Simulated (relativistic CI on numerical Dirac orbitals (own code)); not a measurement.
Forbidden lines of Hs LXXXI

These numbers are calculated, not measured: Dirac-Coulomb-Breit CI, KLI orbitals optimised for each configuration, model QED (radiative potential, 1s self-energy scaled to tabulated hydrogen-like ionisation energies), unscaled Slater integrals (own radial code, finite nucleus).

Configurations in the expansion (outside the closed core [Ne]): 3s2 3p6 3d10, 3s2 3p6 3d9 4s, 3s2 3p6 3d9 4p, 3s2 3p6 3d9 4d, 3s2 3p5 3d10 4s, 3s2 3p6 3d9 4f, 3s2 3p6 3d8 4s2, 3s2 3p5 3d10 4p, 3s2 3p6 3d8 4s 4p, 3s2 3p6 3d8 4s 4d, 3s2 3p5 3d10 4d, 3s2 3p6 3d9 5s, 3s2 3p6 3d8 4p2, 3s2 3p5 3d9 4s2, 3s2 3p5 3d10 4f, 3s2 3p6 3d9 5p, 3s2 3p6 3d8 4p 4d, 3s 3p6 3d10 4s, 3s2 3p6 3d9 5d, 3s2 3p5 3d9 4s 4p, 3s2 3p6 3d9 5f, 3s2 3p6 3d9 5g, 3s2 3p6 3d8 4d2, 3s2 3p5 3d9 4s 4d, 3s2 3p5 3d9 4p2, 3s 3p6 3d10 4p, 3s2 3p4 3d10 4s2, 3s2 3p6 3d9 6s, 3s 3p6 3d9 4s2, 3s2 3p5 3d10 5s, 3s2 3p6 3d9 6p, 3s2 3p5 3d9 4p 4d, 3s2 3p6 3d9 6d, 3s 3p6 3d10 4d, 3s2 3p4 3d10 4s 4p, 3s2 3p5 3d10 5p. Levels of other configurations are missing.

| λ vac (nm) | Lower | Upper | Type | A (s⁻¹) | log gf |
| --- | --- | --- | --- | --- | --- |
| 0.14299 | 3s2 3p6 3d10 1S_0 [1] | 3s2 3p5 3d10 4f 3F_2 [280] | E2 | 1.22e+13 | -1.73 |
| 0.15512 | 3s2 3p6 3d10 1S_0 [1] | 3s2 3p6 3d9 5g 1D_2 [181] | E2 | 5.10e+12 | -2.04 |
| 0.16305 | 3s2 3p6 3d10 1S_0 [1] | 3s2 3p6 3d9 5g 1D_2 [135] | E2 | 7.18e+12 | -1.84 |
| 0.19054 | 3s2 3p6 3d10 1S_0 [1] | 3s2 3p5 3d10 4f 1D_2 [79] | E2 | 9.52e+12 | -1.59 |
| 0.19233 | 3s2 3p6 3d10 1S_0 [1] | 3s2 3p5 3d10 4f 3D_2 [74] | E2 | 3.42e+11 | -3.02 |
| 0.21475 | 3s2 3p6 3d10 1S_0 [1] | 3s2 3p5 3d10 4p 3P_2 [54] | E2 | 5.62e+11 | -2.71 |
| 0.22411 | 3s2 3p6 3d10 1S_0 [1] | 3s2 3p6 3d9 4d 3D_2 [50] | E2 | 1.28e+11 | -3.32 |
| 0.23994 | 3s2 3p6 3d9 4s 3D_3 [2] | 3s2 3p6 3d8 4s 4d 3G_5 [358] | E2 | 3.32e+11 | -2.50 |
| 0.23997 | 3s2 3p6 3d9 4s 3D_3 [2] | 3s2 3p6 3d8 4s 4d 3P_2 [357] | E2 | 1.20e+11 | -3.29 |
| 0.24014 | 3s2 3p6 3d9 4s 1D_2 [3] | 3s2 3p6 3d8 4s 4d 3P_2 [357] | E2 | 1.01e+11 | -3.36 |
| 0.24029 | 3s2 3p6 3d9 4s 1D_2 [3] | 3s2 3p6 3d8 4s 4d 1P_1 [353] | E2 | 2.16e+11 | -3.25 |
| 0.24148 | 3s2 3p6 3d10 1S_0 [1] | 3s2 3p6 3d9 4d 1D_2 [29] | E2 | 4.88e+11 | -2.67 |
| 0.24740 | 3s2 3p6 3d9 4s 1D_2 [3] | 3s2 3p5 3d9 4s 4p 3P_0 [311] | E2 | 6.12e+11 | -3.25 |
| 0.24910 | 3s2 3p6 3d9 4p 3P°_2 [4] | 3s2 3p5 3d9 4p2 3P°_2 [364] | E2 | 1.18e+11 | -3.26 |
| 0.24916 | 3s2 3p6 3d9 4p 3F°_3 [5] | 3s2 3p5 3d9 4p2 3P°_2 [364] | E2 | 4.20e+11 | -2.71 |
| 0.24961 | 3s2 3p6 3d9 4p 3P°_2 [4] | 3s2 3p5 3d9 4p2 3F°_4 [346] | E2 | 4.65e+11 | -2.41 |
| 0.24968 | 3s2 3p6 3d9 4p 3F°_3 [5] | 3s2 3p5 3d9 4p2 3F°_4 [346] | E2 | 1.65e+11 | -2.86 |
| 0.24977 | 3s2 3p6 3d9 4s 3D_3 [2] | 3s2 3p5 3d9 4s 4p 3G_5 [290] | E2 | 4.35e+11 | -2.35 |
| 0.25026 | 3s2 3p6 3d10 1S_0 [1] | 3s2 3p5 3d10 4p 3D_2 [17] | E2 | 5.80e+11 | -2.57 |
| 0.29666 | 3s2 3p6 3d9 4s 1D_2 [3] | 3s2 3p6 3d8 4s2 1G_4 [169] | E2 | 6.83e+10 | -3.09 |
| 0.29733 | 3s2 3p6 3d9 4p 3F°_3 [5] | 3s2 3p6 3d8 4s 4p 3H°_5 [197] | E2 | 8.23e+10 | -2.92 |
| 0.29737 | 3s2 3p6 3d9 4s 3D_2 [7] | 3s2 3p6 3d8 4s2 3F_2 [217] | E2 | 1.36e+11 | -3.04 |
| 0.29784 | 3s2 3p6 3d9 4p 3F°_4 [11] | 3s2 3p6 3d8 4s 4p 3H°_6 [344] | E2 | 8.07e+10 | -2.86 |
| 0.30081 | 3s2 3p6 3d10 1S_0 [1] | 3s2 3p6 3d9 4s 3D_2 [7] | E2 | 7.60e+10 | -3.29 |
| 0.32803 | 3s2 3p6 3d9 4s 3D_2 [7] | 3s2 3p6 3d8 4s2 1G_4 [169] | E2 | 8.29e+10 | -2.92 |
| 0.32856 | 3s2 3p6 3d9 4s 1D_2 [3] | 3s2 3p6 3d8 4s2 1D_2 [112] | E2 | 1.30e+11 | -2.98 |
| 0.32960 | 3s2 3p6 3d9 4s 3D_3 [2] | 3s2 3p6 3d8 4s2 3F_4 [108] | E2 | 1.09e+11 | -2.80 |
| 0.33031 | 3s2 3p6 3d9 4p 3P°_2 [4] | 3s2 3p6 3d8 4s 4p 3D°_3 [145] | E2 | 1.38e+11 | -2.80 |
| 0.33051 | 3s2 3p6 3d9 4p 3F°_3 [5] | 3s2 3p6 3d8 4s 4p 3F°_4 [144] | E2 | 1.24e+11 | -2.74 |
| 0.33312 | 3s2 3p6 3d10 1S_0 [1] | 3s2 3p6 3d9 4s 1D_2 [3] | E2 | 9.31e+10 | -3.11 |

Terms are leading LS components. Brackets give the number of a level in order of energy, since labels repeat. The list gives strong lines, with weight on those to low levels, among the lowest 400 of 2323 levels, so that lines to higher ones, which can be the strongest, are missing. Levels whose partners in the same complex of configurations lie outside the list can be far off, and so can their lines. Rates are taken at the computed energies, electric ones in the length gauge.

At this charge energies of transitions that change n are usually good to better than 1 %, and those within a shell (Δn = 0) to a few per cent.

LS names give the leading component of a level, which can be under half, so a name can repeat, a term be missing and a line seem to break the LS rules.

Time and hardware: the calculation behind this took 3.8 s of wall time on one thread (processor not recorded).
